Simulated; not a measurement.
Reaction (formal exchange of groups at a C–C bond): `BCC=O` + `CC=O` → `O=CCC=O` + `BC`

Isolated molecules relaxed with PBE0-D4/def2-TZVP; ΔE leaves out vibrations. CBS: MP2 limit from def2 TZ/QZ plus the TZ coupled-cluster correction, frozen cores. This one scheme is used for every species. Functionals use def2-TZVPP. One conformer a species, not always the lowest.

`BCC=O`:

Cartesian coordinates in Å:
```
B -0.561 -0.821 0.849
C -0.095 0.512 0.194
C 0.579 0.343 -1.127
O 0.203 0.845 -2.150
H -1.443 -0.819 1.654
H 0.003 -1.845 0.596
H 0.686 0.801 0.927
H -0.839 1.310 0.170
H 1.467 -0.326 -1.114
```

`CC=O`:

Cartesian coordinates in Å:
```
C -0.523 -0.297 -0.235
C 0.681 0.414 0.290
O 1.036 1.506 -0.058
H -0.219 -1.253 -0.672
H -1.041 0.309 -0.977
H -1.196 -0.534 0.596
H 1.262 -0.146 1.056
```

`O=CCC=O`:

```xyz
9

O     0.385    1.872   -0.669
C     0.781    0.740   -0.685
C     0.373   -0.282    0.347
C    -1.126   -0.491    0.319
O    -1.644   -1.569    0.319
H     1.455    0.380   -1.488
H     0.610    0.141    1.331
H     0.883   -1.237    0.225
H    -1.719    0.445    0.300
```

`BC`:

Cartesian coordinates in Å:
```
B 0.849 0.167 0.158
C -0.647 -0.064 -0.168
H 1.709 -0.366 -0.485
H 1.178 0.829 1.101
H -0.862 -0.324 -1.206
H -0.902 -0.961 0.424
H -1.324 0.720 0.176
```

```tsv
level	ΔE (kcal/mol)	difference from CCSD(T)/CBS
LDA (SPW92)	3.9	0.4
revPBE-D4	3.3	-0.2
B97M-V	3.6	0.1
r2SCAN0-D4	3.8	0.3
BLYP	3.5	0.0
PBE0	3.9	0.4
BHLYP	4.0	0.5
LC-ωPBE	3.7	0.2
MP2/CBS(def2)	3.7	0.2
CCSD/CBS(def2)	3.7	0.2
CCSD(T)/CBS	3.5	0
```

Largest T1 diagnostic among the species: 0.016.

Leaving LDA and LC-ωPBE aside and taking each functional with its dispersion term where it has one, the values, not all of them listed here, spread over 0.6 kcal/mol, from revPBE-D4 to BHLYP-D4. At CCSD(T), def2-SVP lies −0.9 kcal/mol from the extrapolated value and def2-TZVPP −0.2 kcal/mol.

CCSD(T)/CBS has its own doubt, a few kJ/mol and more with outer-core shells, so smaller differences from it don't rank the levels.

Wall times of runs on species here (7 to 9 atoms): revPBE-D4/def2-TZVPP single point (4 runs), 0.65 to 3.3 s each; CCSD(T)/def2-SVP single point (4 runs), 0.55 to 8.5 s each; PBE-D4/def2-TZVPP single point (4 runs), 0.8 to 3.9 s each; r2SCAN0-D4/def2-TZVPP single point (4 runs), 1.4 to 6.5 s each; CCSD(T)/def2-TZVPP single point (4 runs), 7 s to 2.6 min each; PBE0-D4/def2-TZVP vibrational analysis (4 runs), 21 s to 5.7 min each. They ran on 2 to 4 threads of Arm Neoverse V1 or Arm Neoverse V2 (where recorded). Some hosts were shared with other jobs. The program was a development build.
